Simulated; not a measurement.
Values are calculated unless marked as measured or tabulated.
Fr XIV, configuration [Xe] 4f14 5d6. Code: a radial shooting solver on a logarithmic mesh with Libxc functionals. Model: scalar-relativistic Kohn-Sham, r2SCAN, spin-polarised, spherical densities, finite nucleus; open shells are filled with parallel spins first (spin-orbit coupling, left out, can overturn this in heavy ions); meta-GGA in the generalised Kohn-Sham scheme; Fermi nuclear charge, rms radius 5.6951 fm.

Radial electron density D(r) = 4 pi r^2 rho(r):

r (bohr)  D(r) (e/bohr)  spin D(r)
0.002254          46.66  -0.000596
0.002935          62.22  -0.000777
0.003852          80.56  -0.000976
0.005056          99.25   -0.00116
0.006637          114.8   -0.00128
0.008711          123.1   -0.00129
0.01143           121.5   -0.00111
0.01501           113.3  -0.000197
0.0197            109.3    0.00405
0.02586           121.8     0.0210
0.03394           149.5     0.0759
0.0442            167.8      0.210
0.05801           155.4      0.473
0.07614           133.0      0.791
0.09995           143.2      0.852
0.1312            159.4      0.373
0.1722            125.4    -0.0267
0.226             93.42      0.810
0.2967            108.8       1.79
0.3894            95.67      0.659
0.5111            51.11      0.176
0.6709            31.75       3.61
0.8736            23.44       6.06
1.147             9.915       3.76
1.505             1.864      0.904
1.976            0.1311     0.0734
2.593          0.002630    0.00155

D(r) has 4 maxima, at r = 0.00951, 0.0456, 0.128, 0.321 bohr, and minima at 0.0189, 0.0812, 0.228 bohr, inside which lie 1.87, 10.91, 30.05 electrons.

The calculation behind this needed 0.18 s (wall time) on one thread (processor not recorded).
